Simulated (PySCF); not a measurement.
## Spinor energies of Ra⁶⁶⁺ (radium, charge +66)

Start: [Ar] 3d4; 3d3/2 filled at m_j = -3/2, -1/2, +1/2, +3/2. Calculated with PySCF 2.14 in an uncontracted even-tempered set (15 s from 23 bohr⁻², ratio 2.8; 13 p from 29 bohr⁻², ratio 2.8; 8 d from 29 bohr⁻², ratio 2.8; 3 f from 95 bohr⁻², ratio 3): generalised Hartree-Fock with the X2C-1e Hamiltonian and a Gaussian nucleus; one run each with spin-orbit coupling (SO) switched off, then screened by Boettger's factors.

```csv
spinor shell,electrons,"ε, spin-free (eV)","ε, screened SO (eV)",weight of nominal j (screened SO),"rms radius, screened SO (bohr)"
1s1/2,2,-109526.5,-109455.5,1.000,0.0163
2s1/2,2,-24221.1,-24192.8,1.000,0.0657
2p1/2,2,-21219.4,-23501.3,1.000,0.0552
2p3/2,4,-21219.4,-20360.8,1.000,0.0639
3s1/2,2,-9200.3,-9191.1,1.000,0.163
3p1/2,2,-8323.1,-8924.7,1.000,0.154
3p3/2,4,-8323.1,-8089.6,1.000,0.170
3d3/2,4,-7652.0,-7733.6,1.000,0.144
```

| quantity | spin-free | screened SO |
| --- | --- | --- |
| E (hartree) | -20339.80037 | -20412.72235 |
| M_J | 0 | 0 |
| ⟨J²⟩ | 4.000 | 0.000 |
| ⟨L²⟩ | 6.000 | 2.529 |
| ⟨S²⟩ | 6.000 | 2.529 |

Breit and QED terms are absent; they matter most for the inner s and p1/2 levels.

Densities and radii are taken from the X2C orbitals without a picture-change correction, which distorts them close to the nucleus.

Without spin-orbit coupling the j labels of p, d and f shells carry no meaning; the spin-free column gives the mean over the occupied spinors of each nl shell, and its ⟨J²⟩ belongs to a mixture of degenerate components.

Timing: of two timed runs behind this, the shorter took 6.6 s of wall time and the longer 15 s, on one thread of Arm Neoverse N1. The hosts were shared with other jobs. Work shared with other runs, such as the integrals, isn't counted.
